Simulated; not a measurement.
The numbers below are computed, except where a source is named.
The californium ion Cf44+, configuration [Kr] 4d10 4f8. Code: a radial shooting solver on a logarithmic mesh with Libxc functionals. Model: scalar-relativistic Kohn-Sham, PBE, spin-unpolarised, spherical densities, point nucleus.

X-ray form factor f0, the Fourier transform of the density (f0(0) = 54):

sin(theta)/lambda (1/angstrom),f0 (electrons)
0.05,53.945
0.1,53.781
0.15,53.508
0.2,53.131
0.25,52.650
0.3,52.072
0.4,50.643
0.5,48.889
0.6,46.868
0.8,42.274
1,37.362
1.25,31.444
1.5,26.322
2,19.230

The calculation behind this took 0.12 s on one thread (processor not recorded).
